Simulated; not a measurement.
Ionisation of neutral plutonium, [Rn] 5f6 7s2, to [Rn] 5f6 7s1 as the strength of local exchange is varied. Calculated with a radial shooting solver on a logarithmic mesh with Libxc functionals: non-relativistic Kohn-Sham, Slater X-alpha exchange (alpha = 2/3 is LDA exchange), no correlation, spin-polarised, spherical densities, point nucleus; open shells are filled with parallel spins first (spin-orbit coupling, left out, can overturn this in heavy ions); relativity is left out, which matters for an element this heavy.

| alpha | E(Pu) (hartree) | exchange (hartree) | IE (eV) | -e of the level emptied (eV) | <r> of it (bohr) |
|---|---|---|---|---|---|
| 0.551 | -26918.2604 | -355.0915 | 3.813 | 2.040 (7s) | 5.235 |
| 0.667 | -26993.1240 | -431.0830 | 4.213 | 2.456 (7s) | 5.042 |
| 0.675 | -26998.2949 | -436.3395 | 4.242 | 2.486 (7s) | 5.030 |
| 0.743 | -27042.2889 | -481.1010 | 4.489 | 2.747 (7s) | 4.924 |
| 0.801 | -27079.8713 | -519.3950 | 4.705 | 2.977 (7s) | 4.838 |
| 0.906 | -27148.0442 | -588.9896 | 5.112 | 3.413 (7s) | 4.692 |
| 0.983 | -27198.1488 | -640.2456 | 5.422 | 3.749 (7s) | 4.591 |

NIST Atomic Spectra Database: 6.026 eV (measured). The central value is not met in this range of alpha. Relativity is left out here, which matters for elements this heavy. Open shells are spherical and high-spin; term and fine-structure splittings are not resolved.

Cost: 14 timed runs behind this took 0.31 to 0.35 s of wall time each (median 0.34 s), on one thread (processor not recorded).
